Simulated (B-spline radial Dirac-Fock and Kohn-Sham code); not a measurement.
**The L2-M23M23 Auger spectrum of Md⁺**

System: mendelevium as Md⁺, configuration 1s2 2s2 2p6 3s2 3p6 3d10 4s2 4p6 4d10 4f14 5s2 5p6 5d10 5f14 6s2 6p6 (not the ground configuration).

The computed values come from a radial finite-basis atomic code: Dirac-Fock energy differences between relaxed states, corrected for Breit and QED terms. The two-hole levels come from diagonalising the Coulomb interaction among the jj configurations; intensities are independent-particle Coulomb rates. Kinetic energies are from the vacuum level. Electron correlation is not included.

```csv
kinetic energy (eV),J,leading jj holes (weight),leading LS term (weight),intensity (%)
13297.7,0,M2M2 (1.00),³P0 (0.66),30.7
14762.1,2,M2M3 (1.00),¹D2 (0.67),46.7
14775.6,1,M2M3 (1.00),³P1 (1.00),21.7
16196.4,0,M3M3 (1.00),¹S0 (0.66),0.5
16224.0,2,M3M3 (1.00),³P2 (0.67),0.4
```

The strongest line, by its leading LS label ¹D2, lies at 14762.1 eV. The mean weight of the leading component is 1.00 in jj and 0.73 in LS coupling, so jj labels describe these levels better.
